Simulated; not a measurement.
All-electron atom: Pu4+ in [Rn] 5f4. Calculated with a radial shooting solver on a logarithmic mesh with Libxc functionals: Dirac Kohn-Sham, PBEsol, spin-unpolarised, spherical densities, point nucleus; open shells fill j = l - 1/2 first.

Spin-orbit splittings of the eigenvalues, e(l+1/2) - e(l-1/2), with zeta = 2 splitting/(2l+1) and mean radii in bohr:

| shell | occ. | splitting (eV) | zeta (eV) | <r> j=l-1/2 | <r> j=l+1/2 |
|---|---|---|---|---|---|
| 2p | 6 | 4263 | 2842 | 0.04413 | 0.05464 |
| 3p | 6 | 987.8 | 658.5 | 0.1337 | 0.1525 |
| 3d | 10 | 197.9 | 79.15 | 0.1313 | 0.1369 |
| 4p | 6 | 260.5 | 173.7 | 0.3070 | 0.3441 |
| 4d | 10 | 47.54 | 19.02 | 0.3399 | 0.3508 |
| 4f | 14 | 12.62 | 3.607 | 0.3379 | 0.3433 |
| 5p | 6 | 63.57 | 42.38 | 0.6632 | 0.7422 |
| 5d | 10 | 9.512 | 3.805 | 0.8242 | 0.8515 |
| 5f | 4 | 1.233 | 0.3524 | 1.220 | 1.246 |
| 6p | 6 | 11.45 | 7.631 | 1.520 | 1.719 |

Time and hardware: the run behind this took 0.18 s on one thread of AMD EPYC 7R43. The host was shared with other jobs, which can slow a run.
